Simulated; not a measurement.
The program was given this input:
Input:
```yaml
crystal:
  periodic: [false, false, false]
  atoms:
    - {symbol: Cl, position_ang: [-1.64291971, -1.65347614, -0.11748101]}
    - {symbol: B, position_ang: [-0.77888530, -0.07509813, -0.06334697]}
    - {symbol: Cl, position_ang: [-1.92412213, 1.30955110, -0.17262753]}
    - {symbol: B, position_ang: [0.77888530, 0.07509813, 0.06334697]}
    - {symbol: Cl, position_ang: [1.92412213, -1.30955110, 0.17262753]}
    - {symbol: Cl, position_ang: [1.64291971, 1.65347614, 0.11748101]}
basis:
  gaussian:
    orbitals: cc-pVDZ
hamiltonian:
  xc: b3lyp
total_charge: -1
magnetization: {spin_polarized: true, initial_magnetization: 1}
accuracy: high
```

Question: What does this run give for the number of basis functions, <S^2>, total energy?

Answer: 
```
Property                            Result
-------------------------  ---------------
number of basis functions              100
<S^2>                                0.752
total energy               -1890.793332 Ha
```

A gas-phase anion may not be bound at this level; its values then depend on the basis.
